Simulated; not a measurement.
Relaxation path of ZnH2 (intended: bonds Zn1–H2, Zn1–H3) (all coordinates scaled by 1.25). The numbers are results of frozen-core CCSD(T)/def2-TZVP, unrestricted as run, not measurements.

```xyz
3

Zn     0.0000     0.0000     0.0000
H      0.3080    -1.8475     0.0996
H     -0.3080     1.8475    -0.0996
```
Charge 0, spin multiplicity 3.

Energy above the end point at the optimiser's evaluations (trial steps that it rejected included):

```
evaluation  kcal/mol
----------  --------
1              15.11
3               3.05
4               1.97
6               1.11
7               0.93
9               0.68
10              0.60
12              0.27
13              0.13
15              0.01
16              0.00
18              0.00
```

Distances along the way (Å):

| evaluation | Zn1–H3 | Zn1–H2 |
|---|---|---|
| 1 | 1.88 | 1.88 |
| 4 | 2.40 | 2.40 |
| 7 | 2.78 | 2.78 |
| 11 | 3.28 | 3.28 |
| 14 | 4.07 | 4.07 |
| 18 | 4.65 | 4.65 |

Outcome: it ends as separated Zn + H + H (closest contact Zn1···H3 4.7 Å); no bound minimum reached, the pieces drift apart (C2v). The run left the line of its start without a push: numerical noise or an electronic solution of lower symmetry bent it. Frozen core orbitals: 5, fewer than the noble-gas cores hold. The multiplicity was held at 3; other spin states were not compared, and one may lie lower. Which piece holds the spin is not read from the run. Distances between the pieces and their soft modes are only loosely converged. Another start of this set ends 25.1 kcal/mol lower at this level (the intended structure, bonds Zn1–H2, Zn1–H3; C2v). <S²> of the reference = 2.00.
